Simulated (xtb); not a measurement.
xtb input (GFN-FF):

```bash
xtb mol.xyz --gfnff --opt tight --chrg 0 --uhf 0
```
mol.xyz:
```
5

C      1.30797626    -0.11530799    -0.13642293
C      0.12161185    -0.00590488    -0.01561909
O     -1.16888275     0.18455828     0.07224284
H      2.35837514    -0.21907017    -0.23917863
H     -1.58484181    -0.53011876     0.57348801
```

Output:

```
           -------------------------------------------------
          |                Calculation Setup                |
           -------------------------------------------------

          ==================== Thresholds ====================
          CN  :   150.00000
          rep :   500.00000
          disp:  2500.00000
          HB1 :   250.00000
          HB2 :   450.00000

          Pauling EN used:
          Z : 1  EN :  2.20
          Z : 6  EN :  2.55
          Z : 8  EN :  3.44
          electric field strengths (au): 0.000

           -------------------------------------------------
          |           Force Field Initialization            |
           -------------------------------------------------

          distances ...
          ----------------------------------------
          generating topology and atomic info file ...
          pair mat ...
          computing topology distances matrix with Floyd-Warshall algo ...
          making topology EEQ charges ...
          #fragments for EEQ constrain: 1
          ----------------------------------------
          generating topology and atomic info file ...
          pair mat ...
          computing topology distances matrix with Floyd-Warshall algo ...
          making topology EEQ charges ...
          #fragments for EEQ constrain: 1
          rings ...
          # BATM   6
          # H in HB   2
          doing iterative Hueckel for 1 subsystem(s) ...

  atom   neighbors  erfCN metchar sp-hybrid imet pi  qest     coordinates
    1  C       2    1.92   0.00         1    0    1  -0.022    2.471717   -0.217901   -0.257802
    2  C       2    1.92   0.00         1    0    1   0.105    0.229813   -0.011159   -0.029516
    3  O       2    1.92   0.00         3    0    1  -0.414   -2.208868    0.348765    0.136519
    4  H       1    0.98   0.00         0    0    0   0.082    4.456683   -0.413983   -0.451982
    5  H       1    0.97   0.01         0    0    0   0.249   -2.994917   -1.001779    1.083735

          #atoms :   5
          #bonds :   4
          #angl  :   3
          #tors  :   0
          #nmol  :   1
          #optfrag :   1
           -------------------------------------------------
          |                   G F N - F F                   |
          |          A general generic force-field          |
          |                  Version 1.0.3                  |
           -------------------------------------------------
          Number of HB bonds (bound hydrogen)     0
          Number of HB bonds (unbound hydrogen)   12
          Number of XB bonds                      0
[...]
 total energy gain   :        -0.0009660 Eh       -0.6062 kcal/mol
 total RMSD          :         0.0447215 a0        0.0237 Å
 total power (kW/mol):        -0.2113578 (step)-2815.4572 (real)
------------------------------------------------------------------------

 ANCopt (total)                0 d,  0 h,  0 min,  0.001 sec
 optimizer setup                ...        0 min,  0.000 sec (  6.412%)
 model hessian                  ...        0 min,  0.000 sec (  6.461%)
 ANC generation                 ...        0 min,  0.000 sec (  5.351%)
 coordinate transformation      ...        0 min,  0.000 sec (  2.302%)
 single point calculation       ...        0 min,  0.000 sec ( 23.325%)
 optimization log               ...        0 min,  0.000 sec ( 15.767%)
 hessian update                 ...        0 min,  0.000 sec (  1.986%)
 rational function              ...        0 min,  0.000 sec ( 17.572%)

================
 final structure:
================
5
 xtb: 6.7.1
C            1.31949033408287       -0.11450683469445       -0.13869929564172
C            0.11766741961196        0.02679277755214       -0.03522383127472
O           -1.17876576374848        0.18090622802318        0.07589336028821
H            2.37429135183025       -0.23332304757669       -0.23305171101945
H           -1.59844465177660       -0.54571264330418        0.58559167764768

 Bond Distances (Angstroems)
 ---------------------------
C1-C2=1.2145         C1-H4=1.0657         C2-C1=1.2145         C2-O3=1.3103         O3-C2=1.3103         O3-H5=0.9818
H4-C1=1.0657         H5-O3=0.9818
 C  H  Rav=1.0657 sigma=0.0000  Rmin=1.0657  Rmax=1.0657     1
 C  C  Rav=1.2145 sigma=0.0000  Rmin=1.2145  Rmax=1.2145     1
 O  H  Rav=0.9818 sigma=0.0000  Rmin=0.9818  Rmax=0.9818     1
 O  C  Rav=1.3103 sigma=0.0000  Rmin=1.3103  Rmax=1.3103     1

 selected bond angles (degree)
 --------------------
H4-C1-C2=179.66                O3-C2-C1=179.92                H5-O3-C2=112.33

 selected dihedral angles (degree)
 ---------------------------------
O3-C2-C1-H4=342.48            H5-O3-C2-C1=194.70
           -------------------------------------------------
          |                Final Singlepoint                |
           -------------------------------------------------
         :::::::::::::::::::::::::::::::::::::::::::::::::::::
         ::                     SUMMARY                     ::
         :::::::::::::::::::::::::::::::::::::::::::::::::::::
         :: total energy              -1.072776763460 Eh    ::
         :: gradient norm              0.000197823232 Eh/a0 ::
         ::.................................................::
         :: bond energy               -1.075308129212 Eh    ::
         :: angle energy               0.000928999406 Eh    ::
         :: torsion energy             0.000000000000 Eh    ::
         :: repulsion energy           0.060812273325 Eh    ::
         :: electrostat energy        -0.058281996125 Eh    ::
         :: dispersion energy         -0.000998540044 Eh    ::
         :: HB energy                  0.000000000000 Eh    ::
         :: XB energy                  0.000000000000 Eh    ::
         :: bonded atm energy          0.000070629189 Eh    ::
         :: external energy            0.000000000000 Eh    ::
         :: add. restraining           0.000000000000 Eh    ::
         :: total charge              -0.000000000000 e     ::
         :::::::::::::::::::::::::::::::::::::::::::::::::::::

           -------------------------------------------------
          |                Property Printout                |
           -------------------------------------------------

molecular dipole:
                 x           y           z       tot (Debye)
 q only:        0.441      -0.477       0.222       1.745
           -------------------------------------------------
          |                Geometry Summary                 |
           -------------------------------------------------

      molecular mass/u    :       42.0367582
   center of mass at/Å    :       -0.0194168       0.0251128      -0.0123548
  moments of inertia/u·Å² :        0.7713129E+00   0.5252915E+02   0.5330046E+02
rotational constants/cm⁻¹ :        0.2185576E+02   0.3209196E+00   0.3162755E+00

 * 3 selected distances

     #   Z          #   Z                                           value/Å
     1   6 C        2   6 C                                       1.2145169
     2   6 C        3   8 O                                       1.3102814 (max)
     3   8 O        5   1 H                                       0.9817830 (min)

 * 3 distinct bonds (by element types)

   Z      Z             #   av. dist./Å        max./Å        min./Å
   6 C    6 C           1     1.2145169     1.2145169     1.2145169
   1 H    8 O           1     0.9817830     0.9817830     0.9817830
   6 C    8 O           1     1.3102814     1.3102814     1.3102814

optimized geometry written to: xtbopt.xyz

           -------------------------------------------------
          | TOTAL ENERGY               -1.072776763460 Eh   |
          | GRADIENT NORM               0.000197823232 Eh/α |
           -------------------------------------------------
########################################################################
[WARNING] Runtime exception occurred
-1- gfnff_setup: Could not read topology file.
########################################################################
Note: The following floating-point exceptions are signalling: IEEE_UNDERFLOW_FLAG IEEE_DENORMAL
normal termination of xtb

------------------------------------------------------------------------
------------------------------------------------------------------------
 total:
 SCF:
 ANC optimizer:
```
